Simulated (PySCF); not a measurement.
Ligands exchanged one at a time, Al CH3-OH. All species are isolated molecules in the gas phase. One relaxed conformer stands for each flexible species; it need not be the lowest. Strings in code marks are SMILES.

The brightest of the four lowest singlets (TDA) from two functionals at the same geometries (r2SCAN-D4/def2-TZVP), both in PySCF: PBE-D3(BJ)/def2-TZVP and r2SCAN-D4/def2-TZVP. Excitations are Tamm–Dancoff values on a coarser integration grid. The basis has no diffuse functions, so Rydberg states are missing or too high.

| species | PBE-D3(BJ)/def2-TZVP (eV) | r2SCAN-D4/def2-TZVP (eV) |
|---|---|---|
| 0 of 3 CH3 replaced by OH (`[CH3][Al]([CH3])[CH3]`) | 6.11 | 6.91 |
| 1 of 3 CH3 replaced by OH (`[CH3][Al]([CH3])[OH]` (C–Al–O–H torsion 2°)) | 6.10 | 6.88 |
| 2 of 3 CH3 replaced by OH | 6.73 | 7.44 |
| 3 of 3 CH3 replaced by OH (`[OH][Al]([OH])[OH]`) | 6.86 | 7.71 |

Over these rows, drawn at random from the members with no instability flagged (it was tested for open shells, ions and some series alone), PBE minus r2SCAN-D4: mean -0.78 eV, from -0.85 eV to -0.72 eV.
